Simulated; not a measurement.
Results of a calculation; reference values are marked as such.
Ti, 22 electrons, occupied as [Ar] 3d2.5 4s1.5 (fractional occupations, a model configuration). Level of theory: scalar-relativistic Kohn-Sham, PBE, spin-unpolarised, spherical densities, point nucleus (a radial shooting solver on a logarithmic mesh with Libxc functionals).

Unscreened Slater integrals over Kohn-Sham orbitals (eV).

integral     value
F0(3d,3d)   14.810
F2(3d,3d)   6.4166
F4(3d,3d)   3.9173
F0(3d,4s)   8.3119
G2(3d,4s)   1.5883
F0(3d,3p)   17.845
F2(3d,3p)   7.9393
G1(3d,3p)   9.8219
G3(3d,3p)   5.8317
F0(3d,3s)   18.353
G2(3d,3s)   7.2749
F0(4s,4s)   6.7659
F0(4s,3p)   8.7956
G1(4s,3p)  0.47953
F0(4s,3s)   8.8439
G0(4s,3s)  0.32872
F0(3p,3p)   22.527
F2(3p,3p)   11.272
F0(3p,3s)   23.351
G1(3p,3s)   15.489
F0(3s,3s)   24.270

Derived for the open shells (J is the average intra-shell exchange parameter used in DFT+U). 3d: Racah B = F2/49 - 5 F4/441 = 0.08654 eV, C = 35 F4/441 = 0.3109 eV, C/B = 3.59, F4/F2 = 0.610, J = (F2 + F4)/14 = 0.7381 eV.

Time and hardware: the run behind this took 0.11 s of wall time on one thread of Arm Neoverse N1. The host was shared with other jobs.
